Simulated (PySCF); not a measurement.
Run record: excited-state job, `[Cl][In]([Cl])([Cl])<-[O]1CCCC1` (In(THF)Cl3).

Computed with TDDFT wB97X-D/def2-SVPD, vertical, gas phase, core orbitals frozen in the response, def2 core potentials past Kr (PySCF 2.14.0, density-fitted response routines). Geometry: PBE0-D3(BJ)/def2-SVP. The input is one job of a driver script: a line of settings, then coordinates in Å.

Command:
```bash
OMP_NUM_THREADS=1 python probes_run.py task.json out
```

Input:
```
{"job": {"kind": "uv", "xc": "wB97X-D", "basis": "def2-SVPD", "ip": false, "nstates": 10}, "charge": 0, "multiplicity": 1}
In     0.342977     0.314488    -2.420705
O      0.525415     0.750313    -0.229560
C      1.214660    -0.214142     0.581742
C      0.113150    -1.103710     1.153772
C     -1.162225    -0.237436     1.062841
C     -0.675139     1.087027     0.485084
H      1.756537     0.341387     1.364411
H      1.949114    -0.720869    -0.059153
H     -0.001430    -2.008317     0.541616
H      0.348713    -1.413078     2.181063
H     -1.885644    -0.704508     0.380601
H     -1.652819    -0.091437     2.034594
H     -1.354735     1.575937    -0.226048
H     -0.400522     1.813380     1.267446
Cl     2.621364     0.049296    -2.885496
Cl    -0.875653     2.244358    -2.942448
Cl    -0.892303    -1.683269    -2.229499
```

Output:
```
coarse grid: 72712 points
cycle   1  E = -1800.4879383865  dE = -1.875e+01  |g| = 2.372e+00  |ddm| = 1.896e+01
cycle   2  E = -1749.9281187452  dE =  5.056e+01  |g| = 1.000e+01  |ddm| = 5.998e+01
cycle   3  E = -1802.6493365206  dE = -5.272e+01  |g| = 7.621e-01  |ddm| = 5.926e+01
cycle   4  E = -1802.7257196867  dE = -7.638e-02  |g| = 5.386e-01  |ddm| = 3.026e+00
cycle   5  E = -1802.7755627953  dE = -4.984e-02  |g| = 1.092e-01  |ddm| = 8.448e-01
cycle   6  E = -1802.7776221701  dE = -2.059e-03  |g| = 2.477e-02  |ddm| = 1.911e-01
cycle   7  E = -1802.7777409279  dE = -1.188e-04  |g| = 9.209e-03  |ddm| = 5.222e-02
cycle   8  E = -1802.7777643353  dE = -2.341e-05  |g| = 2.968e-03  |ddm| = 2.801e-02
cycle   9  E = -1802.7777676586  dE = -3.323e-06  |g| = 6.825e-04  |ddm| = 1.025e-02
final grid: 148304 points
cycle  10  E = -1802.7790897380  dE = -1.113e-05  |g| = 2.160e-03  |ddm| = 3.351e-02
cycle  11  E = -1802.7790900820  dE = -3.440e-07  |g| = 1.731e-03  |ddm| = 9.437e-03
cycle  12  E = -1802.7790907526  dE = -6.706e-07  |g| = 1.856e-04  |ddm| = 4.218e-03
cycle  13  E = -1802.7790907604  dE = -7.840e-09  |g| = 8.245e-05  |ddm| = 4.261e-04
cycle  14  E = -1802.7790907620  dE = -1.522e-09  |g| = 3.259e-05  |ddm| = 1.786e-04
cycle  15  E = -1802.7790907622  dE = -2.769e-10  |g| = 3.602e-06  |ddm| = 6.993e-05
converged SCF energy = -1802.7790907622

Static polarisability (au): isotropic 121.962, principal 111.522 126.751 127.613

Singlet excitations
state   eV       nm        f      main configurations
  1   5.6548    219.3   0.00049   H->L 0.89
  2   5.7751    214.7   0.00123   H-1->L 0.86
  3   5.8033    213.6   0.00072   H-4->L 0.65, H-3->L 0.28
  4   5.8660    211.4   0.07476   H-2->L 0.88
  5   5.9244    209.3   0.07321   H-3->L 0.61, H-4->L 0.26
  6   6.1119    202.9   0.06386   H-5->L 0.86
  7   6.9773    177.7   0.03574   H-6->L 0.84
  8   7.4268    166.9   0.15564   H-8->L 0.79, H-1->L+2 0.09
  9   7.5123    165.0   0.23270   H-9->L 0.76
 10   8.0625    153.8   0.00070   H->L+2 0.59, H-7->L 0.30

Triplet excitations (Tamm-Dancoff, eV): 5.3320 5.3670 5.4229 5.4832
```

The SCF starts on a coarse grid where the log names one; the energy can jump when the final grid takes over, and dE then counts from the start density on the new grid. H and L stand for HOMO and LUMO; the number after each pair is its weight.

How does the lowest singlet excitation compare with the HOMO–LUMO gap?

HOMO -10.70 eV and LUMO -0.51 eV give a gap of 10.19 eV; S1 at 5.65 eV lies 4.54 eV below it.

Give S1 in cm⁻¹ and kJ/mol.

5.6548 eV × 8065.54 = 45609 cm⁻¹; × 96.485 = 545.6 kJ/mol.

Summary of the converged run: HOMO -10.70 eV, LUMO -0.51 eV; lowest singlet 5.65 eV; lowest triplet 5.33 eV (Tamm–Dancoff); mean polarisability 122.0 au.

Atoms past krypton carry effective core potentials; spin–orbit coupling is left out.

How long does this job take on Arm Neoverse V2, one thread, shared host with 32 logical CPUs at a one-minute load of 25? And the peak memory of the process?

About 2.3 min (density and orbital grids were written too), with 1.6 GiB resident at the peak, the Python interpreter and its libraries included.

One conformer stands for the species.
Labels such as C1 count atoms from 1, the log's own numbers from 0.

wB97X-D is run here without its empirical dispersion term; that term would change no orbital, density or response property at a fixed geometry.
